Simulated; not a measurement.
Reactions of C$_{7}$H$_{14}$, SMILES `C=C(C)CC(C)C`.

Calculated with an electronic-structure code (gas phase, PBE0-D4/def2-TZVP geometries, no zero-point term in ΔE). CCSD(T)/CBS is the MP2 limit (def2-TZVPP, def2-QZVPP) plus CCSD(T) − MP2 in def2-TZVPP, frozen cores. This one scheme is used for every species. Elements past krypton have def2 core potentials. For Hf outer-core shells are correlated without core-valence functions, which leaves a few kJ/mol of doubt a bond. One conformer a species, not always the lowest.

```csv
reaction,MP2/CBS(def2) (eV),HF/CBS(def2) (eV),CCSD/CBS(def2) (eV)
`C=C(C)CC(C)C` → `C[C@@H]1CCC[C@@H]1C`,-0.67,-0.43,-0.60
`C=C(C)CC(C)C` + `[NH2][Hf]([OH])([OH])[OH]` → `CC(C)[NH][Hf]([OH])([OH])[OH]` + `C=C(C)C`,0.23,0.16,0.20
`C=C(C)CC(C)C` + `N=CS` → `C=C(C)SC=N` + `CC(C)C`,-0.04,0.00,0.01
`C=C(C)CC(C)C` + `c1ccccc1` → `CC(C)Cc1ccccc1` + `C=CC`,-0.06,-0.03,-0.04
`C=C(C)CC(C)C` → `C[C@@H]1CC[C@@H](C)C1`,-0.69,-0.53,-0.64
```

Task: Give the CCSD(T)/CBS values in the same order. (Best estimate.)

Result: Computed: -0.59, 0.19, -0.01, -0.04, -0.62 eV.

Largest T1 diagnostic: 0.015, for `[NH2][Hf]([OH])([OH])[OH]`.

Wall times of runs on species here: PBE0-D4/def2-TZVP vibrational analysis (4 runs), 38 s to 1.8 min each. They ran on 2 to 4 threads of various Arm Neoverse and Intel Xeon processors (where recorded). Some shared hosts; development build.
